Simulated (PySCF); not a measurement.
Start geometry of `[Cl][Hf+]1234([Cl])([Cl])<-[cH]5[cH]->1[cH]->2[n-]->3[cH]->45` (Hf(eta5-pyrrolyl)Cl3) from GFN2-xTB (Å):
```
atom  x, y, z in Å
Hf1   -0.1687   -0.4282   -1.2721
N2    -0.7003   -1.0644    0.6552
C3    -1.2221    0.2253    0.7823
C4    -0.0093    1.1349    0.9750
C5     1.0676    0.3377    0.9529
C6     0.6731   -0.9529    0.7955
H7    -2.1997    0.4067    0.8601
H8    -0.1406    2.1987    1.1778
H9     2.0664    0.7310    1.2466
H10    1.2747   -1.8766    0.8806
Cl11   1.7958   -0.2914   -2.2016
Cl12  -1.1797    1.4577   -2.2174
Cl13  -1.2265   -1.9305   -2.6128
```

What comes out of this run: PBE0-D3(BJ)/def2-SVP geometry optimisation, gas phase, def2 core potentials past Kr in PySCF?

```
atom  x, y, z in Å
Hf1   -0.1143   -0.3121   -1.2844
N2    -0.7529   -1.0604    0.8672
C3    -1.2095    0.2244    0.8385
C4    -0.1409    1.1433    0.8719
C5     1.0348    0.3645    0.9479
C6     0.6069   -0.9785    0.9526
H7    -2.2772    0.4380    0.7682
H8    -0.2100    2.2289    0.8239
H9     2.0627    0.7226    0.9682
H10    1.2214   -1.8800    0.9870
Cl11   2.0858   -0.3234   -2.1140
Cl12  -1.1427    1.5363   -2.3066
Cl13  -1.1337   -2.1558   -2.2982
```

The energy falls by 37.7 kcal/mol over 15 energy and gradient evaluations, the largest force component goes from 0.1626 to 2.9e-04 Eh/bohr, and the atoms move by 0.181 Å rms after alignment. The bond that changes most is Hf1–N2 (ends: hafnium bonded to 4 C, 3 Cl and N; nitrogen bonded to 2 C and Hf), which lengthens by 0.268 Å. Bonds longer at the end by more than 0.005 Å: 9 of 17; shorter: 7. Among the angles that change most is Hf1–C5–H9, from 137.7° to 121.3°. Among the dihedrals that turn most is Cl13–Hf1–C4–H8, from -103° to -129°. Rotational constants go from 1013, 741.2, 714.5 to 869.2, 722.1, 710.2 MHz. The orientation of the end geometry is arbitrary; only internal coordinates are fixed.

The run used 176 basis functions and 109 SCF cycles in all.

Whether it is a minimum is left open (no frequencies).

Time and hardware: the PBE0-D3(BJ)/def2-SVP geometry optimisation behind this (13 atoms in its input) took 5.4 min of wall time on one thread of Intel Xeon Platinum 8488C, with a peak memory of 0.78 GiB. The host was shared with other jobs, which can slow a run.
